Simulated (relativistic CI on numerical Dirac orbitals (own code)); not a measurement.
**One change at a time: Fm LXXXII**

Base calculation: Dirac-Coulomb-Breit CI, KLI orbitals optimised for each configuration, model QED, unscaled Slater integrals.

CI space (outside the closed core [Ne]): 3s²3p⁶3d, 3s²3p⁵3d², 3s3p⁶3d², 3s²3p⁶4s, 3s²3p⁶4p, 3s²3p⁶4d, 3s²3p⁵3d4s, 3s²3p⁶4f, 3s²3p⁵3d4p, 3p⁶3d³, 3p⁵3d⁴, 3p⁵3d³4s. Double excitations out of closed p, d and f shells are left out; levels of such configurations are missing from the list, as are those of other unlisted configurations, and high levels can miss mixing partners. These lack a partner that the ground configuration has and come out too high: 3s²3p⁵3d4p.

Variants: (1) P86 correlation estimate; (2) Breit term removed; (3) only the first 3 configurations. Shifts of the energy above 3s²3p⁶3d ²D3/2, in eV, for the lowest level and the first level of each name with at least 55 % of one term (blank where a level changes its place among those of its configuration and J or its character, or is not in the variant):

| Level | Base | Δ(1) | Δ(2) | Δ(3) |
| --- | --- | --- | --- | --- |
| 3s²3p⁶3d ²D3/2 | 0.00 | 0.00 | 0.00 | 0.00 |
| 3s²3p⁶3d ²D5/2 | 312.32 | 0.00 | +5.83 | -0.06 |
| 3s²3p⁵3d² ⁴D°1/2 | 386.14 | +0.51 | +2.13 | -0.57 |
| 3s²3p⁵3d² ⁴G°9/2 | 685.86 | +0.51 | +11.00 | -0.58 |
| 3s²3p⁵3d² ²H°11/2 | 701.04 | +0.51 | +14.01 | -0.58 |
| 3s²3p⁵3d² ²G°9/2 | 727.87 | +0.51 | +11.56 | -0.58 |
| 3s²3p⁵3d² ²F°5/2 | 765.43 | +0.51 | +9.89 | -0.28 |
| 3s²3p⁵3d² ²P°1/2 | 773.75 | +0.51 | +7.58 | -0.57 |
| 3s²3p⁵3d² ⁴G°11/2 | 996.27 | +0.51 | +17.94 | -0.57 |
| 3s²3p⁵3d² ²H°9/2 | 2256.63 | +0.51 | +28.52 | -0.58 |
| 3s3p⁶3d² ⁴F3/2 | 2298.79 | +0.68 | +5.24 | -0.65 |
| 3s3p⁶3d² ⁴F7/2 | 2605.74 | +0.68 | +12.71 | -0.69 |
| 3s3p⁶3d² ⁴P3/2 | 2621.65 | +0.68 | +9.69 | -0.70 |
| 3s3p⁶3d² ²G9/2 | 2629.55 | +0.68 | +15.21 | -0.61 |

At this charge energies of transitions that change n are usually good to better than 1 %, and those within a shell (Δn = 0) to a few per cent.

Ionisation energy from the two ground configurations alone: base 11284.1 eV; Breit term removed 11297.1 eV. The NIST ASD value (theoretical) is 11280 eV.

LS names give the leading component of a level, which can be under half, so a name can repeat, a term be missing and a line seem to break the LS rules.

Run times: 4 timed runs behind this took 0.15 to 0.82 s of wall time each, on one thread of Arm Neoverse N1. The hosts were shared with other jobs.
